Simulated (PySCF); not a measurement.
Compound: C4H5F3SSi.
Numbering: `[F:1][C:2]([F:3])=[C:4]([F:5])[S:6][C@H:7]1[CH2:8][SiH2:9]1` (hydrogens: H10 on C7; H11, H12 on C8; H13, H14 on Si9)

Geometry (GFN2-xTB, Å), atoms numbered from 1 in this order:
```
atom  x, y, z in Å
F1    -1.4680    0.7233    1.6390
C2    -2.1600    0.6974    0.5016
F3    -3.0602    1.6783    0.4843
C4    -1.9581   -0.1617   -0.4981
F5    -2.7807   -0.0934   -1.5576
S6    -0.7578   -1.4348   -0.6075
C7     0.6071   -0.7598    0.3532
C8     1.9834   -0.9184   -0.3047
Si9    1.4506    0.8778   -0.1281
H10    0.5403   -1.0802    1.3850
H11    1.9735   -1.3729   -1.2861
H12    2.7497   -1.3544    0.3213
H13    0.9286    1.5394   -1.3076
H14    1.9511    1.6589    0.9832
```

Computed with TDDFT CAM-B3LYP/def2-SVPD, vertical, gas phase, core orbitals frozen in the response (PySCF 2.14.0, density-fitted response routines).

Transition dipole moments from the ground state, in atomic units and in the frame of the coordinates above (overall signs are arbitrary), for the states with f of 0.002 or more among the lowest 7:

```tsv
state	E (eV)	μx	μy	μz
S1	4.932	-0.361	0.014	0.118
S2	5.659	0.473	0.326	-0.102
S3	6.086	0.454	-0.037	-0.084
S4	6.166	0.344	0.502	-0.157
S5	6.416	-0.273	0.773	0.271
S6	6.465	0.122	0.067	-0.152
S7	6.483	-0.263	-0.730	-0.077
```

Problem. Work out the oscillator strengths.

Solution. f = (2/3) ΔE |μ|² with ΔE in hartree (27.2114 eV).

| state | \|μ\|² (au) | \|μ\| (D) | f |
| --- | --- | --- | --- |
| S1 | 0.145 | 0.97 | 0.017 |
| S2 | 0.340 | 1.48 | 0.047 |
| S3 | 0.215 | 1.18 | 0.032 |
| S4 | 0.395 | 1.60 | 0.060 |
| S5 | 0.745 | 2.19 | 0.117 |
| S6 | 0.042 | 0.52 | 0.007 |
| S7 | 0.608 | 1.98 | 0.097 |

Problem. Which bond between heavy atoms lies closest to the direction of the S5 transition dipole?

Solution. C8–Si9, at 13° from it; next C4–S6 at 28°.

Problem. What angle do the transition dipoles of S5 and S7 make?

Solution. |cos θ| = |μa·μb| / (|μa| |μb|) = 0.76, so θ ≈ 40° (taken between 0 and 90°, since the signs are arbitrary).

Problem. How is the summed strength of these states shared among x, y and z?

Solution. (2/3) Σ ΔE μα² gives 0.120 for x, 0.232 for y and 0.024 for z, 0.377 in all.

Problem. What peak molar absorption coefficient would the strongest computed level give as a lone Gaussian band 0.4 eV wide at half height?

Solution. ε(max) = 2.175×10⁸ f / FWHM, with the width in cm⁻¹. S5: 2.175×10⁸ × 0.1171 / 3226 ≈ 7900 L mol⁻¹ cm⁻¹.

The run took 2.2 min (grids of density and orbitals included) on one thread of an Arm Neoverse N1 (shared host), and the process peaked at 1.1 GiB of memory.

One conformer stands for the species.
